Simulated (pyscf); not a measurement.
O=Ta(OH)(Cl)–Cl -> O=Ta(OH)(Cl)–Cl (hydrogen shift; singlet surface; H–O broken, H–O formed). Optimised with ωB97X-D3(BJ)/def2-SVP in PySCF. Energies in kcal/mol from the reactant's lowest minimum found.

```tsv
level	barrier	reaction energy
ωB97X-D3(BJ)/def2-TZVP	___	0.0
PBE/def2-TZVP	40.3	0.0
r²SCAN/def2-TZVP	43.5	0.0
B3LYP-D3(BJ)/def2-TZVP	46.8	0.0
M06-2X/def2-TZVP	___	0.0
HF/def2-TZVP	61.2	0.0
```

Q: What belongs in the gaps?

A: 
- ωB97X-D3(BJ)/def2-TZVP, barrier: 47.8
- M06-2X/def2-TZVP, barrier: 48.0

The functionals in the table span 7.7 kcal/mol in this barrier, from PBE to M06-2X. At the saddle there is also a short H–Ta contact that neither side keeps: the hydrogen passes between two oxygens bound to the same tantalum, in a tight four-membered ring. One saddle was located; it need not be the lowest between these sides. Elements past Kr carry the def2 core potentials, without spin-orbit coupling.
